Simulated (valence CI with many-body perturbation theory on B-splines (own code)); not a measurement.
Which ion has this spectrum?

A relativistic CI+MBPT calculation for an atom or ion with 6 electrons gives these levels (eV):

```csv
J,Parity,E,g
0,even,0.0,
1,even,3389.3,1.45
2,even,3406.4,1.11
2,odd,3805.5,1.46
1,odd,3919.3,1.11
2,even,6839.0,1.28
0,even,6922.0,
2,odd,7161.4,1.53
3,odd,7207.9,1.27
0,odd,7299.2,
1,odd,7327.9,1.29
2,odd,7333.8,1.02
1,odd,7340.3,1.26
2,even,7773.7,1.28
```

The energies are calculated, and their last digits are not significant.

**Question.** Which is it?
A. Fr81+
B. Pa85+
C. Ac83+
D. Th84+

**Answer.** C. Ac83+, ground level (2s^2 2p1/2^2) J=0.

Cost: the calculation behind this took 3.2 min (wall time) on one thread of Arm Neoverse V2. The host was shared with other jobs.
